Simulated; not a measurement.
Input:

Input:
```yaml
crystal:
  periodic: [false, false, false]
  atoms:
    - {symbol: Zr, position_ang: [-0.11279626, -0.20715239, -0.17930792]}
    - {symbol: O, position_ang: [1.39872802, 0.73811048, -0.50865874]}
    - {symbol: O, position_ang: [-0.83474674, 0.29765149, 1.40519833]}
basis:
  gaussian:
    orbitals: def2-SVPD
total_charge: -1
magnetization: {spin_polarized: true, initial_magnetization: 1}
correlation: {method: ccsd_t, electrons: outside_noble_gas}
output: {forces: true}
```

### Question
Which total energy does the run end on?

### Answer
-196.73681 Eh (CCSD(T)/def2-SVPD). The basis has 80 functions.

The spin state was set by rule; other spins were not relaxed.
